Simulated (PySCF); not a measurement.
Predicted microwave data (PBE0/def2-SVPD in PySCF (dipole) on a GFN2-xTB geometry, gas phase) for one isomer of C5H5F3O:

```
Rotational constants : A = 3172, B = 1012, C = 891.5 MHz
Dipole components    : |μa| = 2.34 D, |μb| = 2.00 D, |μc| = 0.16 D
Inertial defect      : -91.83 u·Å²
κ                    : -0.89
```

Question: Which candidate fits, each taken in the one conformer that was computed?
A. `[O:1]=[C:2]([F:3])[C@@:4]1([F:5])[CH2:6][CH2:7][C@H:8]1[F:9]` with O1–C2–C4–F5 -156°, C2–C4–C6–C7 101°, C4–C6–C7–C8 13°, C6–C7–C8–F9 -132°, C2–C4–C8–C7 -102°
B. `[F:1][C:2]([F:3])=[C:4]([F:5])[C@@H:6]1[CH2:7][CH2:8][O:9]1` with C2–C4–C6–C7 60°
C. `[CH2:1]=[CH:2]/[C:3](=[CH:4]\[F:5])[O:6][CH:7]([F:8])[F:9]` with C1–C2–C3–C4 179°, C2–C3–O6–C7 161°, C3–O6–C7–F8 -166°
D. `[CH2:1]=[CH:2][O:3][C:4](=[CH2:5])[C:6]([F:7])([F:8])[F:9]` with C1–C2–O3–C4 -162°, C2–O3–C4–C5 17°
E. `FC(F)(F)[C@H]1C=COC1`

Answer: D. It is C=COC(=C)C(F)(F)F, an asymmetric top, point group C1. The candidates at the same level (rigid rotor, commonest isotopes):

```json
{"SMILES": "FC(F)=C(F)[C@@H]1CCO1", "A (MHz)": "2670", "B (MHz)": "1278", "C (MHz)": "987.7", "μa (D)": "2.09", "μb (D)": "0.11", "μc (D)": "1.83", "Δ (u·Å²)": "-73.03", "point group": "C1", "rotor": "asymmetric top"}
{"SMILES": "O=C(F)[C@@]1(F)CC[C@H]1F", "A (MHz)": "2149", "B (MHz)": "1481", "C (MHz)": "1372", "μa (D)": "3.17", "μb (D)": "1.80", "μc (D)": "0.67", "Δ (u·Å²)": "-207.91", "point group": "C1", "rotor": "asymmetric top"}
{"SMILES": "C=COC(=C)C(F)(F)F", "A (MHz)": "3172", "B (MHz)": "1012", "C (MHz)": "891.5", "μa (D)": "2.34", "μb (D)": "2.00", "μc (D)": "0.16", "Δ (u·Å²)": "-91.83", "point group": "C1", "rotor": "asymmetric top"}
{"SMILES": "FC(F)(F)[C@H]1C=COC1", "A (MHz)": "3226", "B (MHz)": "1268", "C (MHz)": "1129", "μa (D)": "1.42", "μb (D)": "0.22", "μc (D)": "1.36", "Δ (u·Å²)": "-107.55", "point group": "C1", "rotor": "asymmetric top"}
{"SMILES": "C=C/C(=C\\F)OC(F)F", "A (MHz)": "2208", "B (MHz)": "1125", "C (MHz)": "779.4", "μa (D)": "0.95", "μb (D)": "0.07", "μc (D)": "1.10", "Δ (u·Å²)": "-29.54", "point group": "C1", "rotor": "asymmetric top"}
```

`O=C(F)[C@@]1(F)CC[C@H]1F` has C 54 % too high; `FC(F)(F)[C@H]1C=COC1` has C 27 % too high; `C=C/C(=C\F)OC(F)F` has A 30 % too low; `FC(F)=C(F)[C@@H]1CCO1` has B 26 % too high. No structure here is proved a minimum.

Time and hardware: 5 timed runs behind this (TDDFT PBE0/def2-SVPD; inputs of 14 atoms) took 49 s to 2 min of wall time each (median 82 s), on one thread of Arm Neoverse V2 (where recorded). Some hosts were shared, so the times are rough.
